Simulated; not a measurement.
All-electron atom: the americium ion Am23+ in [Xe] 4f14 5d4 (the NIST ground configuration).

All-electron calculation, non-relativistic Kohn-Sham, TPSS, spin-polarised, spherical densities, point nucleus; open shells are filled with parallel spins first (spin-orbit coupling, left out, can overturn this in heavy ions); meta-GGA in the generalised Kohn-Sham scheme; relativity is left out, which matters for an element this heavy. Program: a radial shooting solver on a logarithmic mesh with Libxc functionals.

Energy parts (Ry):
part                        energy
total                  -55013.5760
kinetic                 55004.7371
electron-nucleus      -127571.9749
Hartree                 18426.7848
exchange-correlation     -873.1230

Orbitals (lengths in bohr, moments of r in powers of bohr; <r^-3> diverges for s and p1/2):
orbital	occ.	eigenvalue (Ry)	<r^-3>
1s down	1	-7937.090	-
1s up	1	-7937.089	-
2s up	1	-1418.792	-
2s down	1	-1418.693	-
2p up	3	-1375.163	31090
2p down	3	-1375.090	31100
3s up	1	-390.9279	-
3s down	1	-390.8937	-
3p up	3	-369.5320	7098
3p down	3	-369.4961	7099
3d up	5	-329.7592	1297
3d down	5	-329.6907	1297
4s up	1	-128.9863	-
4s down	1	-128.9441	-
4p up	3	-118.9701	1881
4p down	3	-118.9153	1879
4d up	5	-100.3398	317.9
4d down	5	-100.2568	317.8
4f up	7	-74.52469	84.00
4f down	7	-74.42831	84.09
5s up	1	-55.87496	-
5s down	1	-55.37021	-
5p up	3	-51.65218	540.0
5p down	3	-51.14498	542.9
5d up	4	-44.05074	85.22
5d down	0	-43.55062	85.39
6s up	0	-30.90040	-
6s down	0	-30.69406	-
6p up	0	-28.96597	216.4
6p down	0	-28.77028	214.9

The highest occupied level is 5d up at -599.34 eV. For comparison, the ionisation energy in NIST's Atomic Spectra Database is 616 eV (theoretical). In exact Kohn-Sham theory the highest level is minus the ionisation energy; the functional's error, spin-orbit coupling or QED terms that a run lacks, the filling of open shells and the uncertainty of a tabulated value can all part the two. Summed over all electrons, <r^2> = 11.25 bohr^2, which gives a Langevin (diamagnetic) susceptibility term of -8.91 x 10^-6 cm^3/mol.

The run behind this took 0.24 s (wall time) on one thread (processor not recorded).
